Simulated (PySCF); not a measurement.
## Dipole moment and polarisability of Cu(AsH3)(SeMe)

Species: Cu(AsH3)(SeMe), CH6AsCuSe (singlet state).
Geometry (PBE0-D3(BJ)/def2-SVP, Å), atoms numbered from 1 in this order:
```xyz
10
CH6AsCuSe angstrom
Cu     0.3024   -0.8368    0.1293
As     0.3239   -0.8299    2.4311
H      1.0404    0.2691    3.1822
H      0.9260   -1.9934    3.1840
H     -0.9750   -0.7607    3.2020
Se     0.2675   -0.8683   -2.1279
C     -0.3520    0.9735   -2.4372
H     -1.3580    1.1326   -2.0271
H     -0.3911    1.1277   -3.5244
H      0.3406    1.7094   -2.0075
```

Level: B3LYP/def2-SVPD (PySCF), static field, nuclei fixed, core orbitals frozen in the response. The polarisability tensor in these axes (au):

```
x    85.55  -2.69   3.90
y    -2.69  92.14  -8.43
z     3.90  -8.43 153.19
```

Problem. Give the principal values, the mean and the anisotropy Δα = √{½[(α1 − α2)² + (α2 − α3)² + (α1 − α3)²]}.

Solution. Principal values 84.58, 91.71 and 154.59 au; mean 110.29 au = 16.34 Å³ = 18.18 × 10⁻⁴⁰ C²·m²/J; Δα = 66.74 au (61 % of the mean).

Problem. What is the dipole moment, and where does it point?

Solution. (-0.20, 0.91, 6.66) D, 6.73 D in size, pointing from the negative to the positive side. Measured along this direction, the outermost atoms are H9 at the negative end and H3 and H5 at the positive end.

Problem. Form Σ f/ω² (atomic units) for the 15 lowest TDDFT singlets, given as eV and f, and set it beside the mean polarisability, which is this sum over all singlets: 2.88, 0.0001; 3.22, 0.0080; 3.32, 0.0611; 3.95, 0.0103; 4.12, 0.0093; 4.39, 0.1430; 4.42, 0.0011; 4.79, 0.0430; 5.07, 0.0030; 5.13, 0.0086; 5.14, 0.0006; 5.22, 0.0665; 5.32, 0.0076; 5.37, 0.0043; 5.39, 0.0115.

Solution. They add up to 15.26 au, 13.8 % of the 110.29 au; the largest single term is 5.50 au, from the state at 4.39 eV. Terms in order: 0.01, 0.57, 4.10, 0.49, 0.41, 5.50, 0.04, 1.39, 0.09, 0.24, 0.02, 1.81, 0.20, 0.11, 0.29 au. Higher excitations give the rest. The strengths listed sum to 0.378.

Problem. How large is μ²/3kT at 298 K beside α?

Solution. In Gaussian units μ²/3kT = 366.75 Å³ against 16.34 Å³, a ratio of 22.44; the Debye molar polarisation (4π/3)N_A(α + μ²/3kT) is 966.4 cm³/mol, leaving out the vibrational part.

Problem. What would n − 1 = 2πNα be for an ideal gas of these molecules at 500 K and 1 atm, electronic part alone?

Solution. N = p/kT = 1.4678 × 10¹⁹ cm⁻³, so n − 1 = 2π × N × 16.34 × 10⁻²⁴ cm³ = 1507 × 10⁻⁶ at long wavelengths.

Problem. Along which axes do the principal values lie, and how far do the nuclei extend along each?

Solution. Largest value along (0.06, -0.14, 0.99), where the nuclei span 7.14 Å; middle along (-0.32, 0.94, 0.15), 2.88 Å; least along (0.95, 0.32, -0.01), 2.24 Å. The response follows the extents in order.

Problem. Give the eigenvalues of the traceless quadrupole moment Θ = ½Σq(3rr − r²1), origin at the centre of nuclear charge.

Solution. -4.01, -3.76, 7.77 D·Å. The values depend on the origin, since the dipole doesn't vanish. The electronic extent ⟨r²⟩ about the same centre is 1837 bohr², a root-mean-square distance of 2.18 Å for the 108 electrons.

Geometry: PBE0-D3(BJ)/def2-SVP; no solvent, vibrations or thermal averaging. The calculation is non-relativistic, for arsenic and selenium too.

Run time: the TDDFT B3LYP/def2-SVPD run behind this (10 atoms in its input) took 56 s of wall time on one thread of Arm Neoverse V1, with a peak memory of 0.8 GiB. The host was shared, so the time is rough.
